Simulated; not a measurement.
Initial-state core-level shifts of neutral uranium when its valence configuration changes from [Rn] 5f3 6d1 7s2. Method: Dirac Kohn-Sham, LDA (Slater exchange, Perdew-Wang correlation), spin-unpolarised, spherical densities, finite nucleus; open shells are shared between the two j in proportion to 2j + 1; Fermi nuclear charge, rms radius 5.8571 fm; computed with a radial shooting solver on a logarithmic mesh with Libxc functionals. Shifts are changes of the shell-averaged eigenvalues in eV (positive: less bound); the change of the density at the nucleus, which sets a Mossbauer isomer shift, is in e/bohr^3, on a base of 6.108e+06.

valence	1s	4p	5s	6s	density at nucleus
5f3 6d2 7s1	+0.734	+0.766	+0.773	+0.830	-158.6
5f3 6d1 7p2	-2.598	-2.558	-2.555	-2.588	-287.2
5f3 6d1.5 7s1.5	+0.393	+0.410	+0.413	+0.441	-81.8
5f3 6d3	+1.263	+1.325	+1.340	+1.459	-299.4
5f3 6d1 7s1 7p1	-1.355	-1.334	-1.333	-1.352	-133.2
5f4 6d1 7s1	+3.765	+4.194	+4.166	+2.963	-237.2
5f4 7s2	+3.399	+3.816	+3.777	+2.450	-100.1
5f3 7s2 7p1	-2.359	-2.375	-2.377	-2.433	+52.2
5f3 7s1 7p2	-3.658	-3.656	-3.655	-3.715	-99.5

Cost: 10 timed runs behind this took 0.21 to 0.33 s of wall time each (median 0.23 s), on one thread (processor not recorded).
